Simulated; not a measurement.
Species: Fl. Configuration: [Rn] 5f14 6d9 7s2 7p3 (a chosen configuration; the ground configuration is not known). All-electron calculation, Dirac Kohn-Sham, PBE, spin-unpolarised, spherical densities, point nucleus; open shells fill j = l - 1/2 first. Program: a radial shooting solver on a logarithmic mesh with Libxc functionals.

Unscreened Slater integrals over Kohn-Sham orbitals (eV). Large and small components are both included.

integral,value
"F0(7p3/2,7p3/2)",6.3623
"F2(7p3/2,7p3/2)",3.3219
"F0(7p3/2,7p1/2)",7.3990
"G2(7p3/2,7p1/2)",3.0742
"F0(7p3/2,7s1/2)",7.7740
"G1(7p3/2,7s1/2)",2.8365
"F0(7p3/2,6d5/2)",8.0718
"F2(7p3/2,6d5/2)",2.3727
"G1(7p3/2,6d5/2)",0.95560
"G3(7p3/2,6d5/2)",0.76357
"F0(7p1/2,7p1/2)",9.3648
"F0(7p1/2,7s1/2)",10.263
"G1(7p1/2,7s1/2)",6.7142
"F0(7p1/2,6d5/2)",11.122
"G3(7p1/2,6d5/2)",2.5130
"F0(7s1/2,7s1/2)",11.534
"F0(7s1/2,6d5/2)",12.929
"G2(7s1/2,6d5/2)",4.6884
"F0(6d5/2,6d5/2)",15.588
"F2(6d5/2,6d5/2)",8.3066
"F4(6d5/2,6d5/2)",5.5866

The run behind this needed 0.33 s of wall time on one thread of Arm Neoverse N1. The host was shared, so the time is rough.
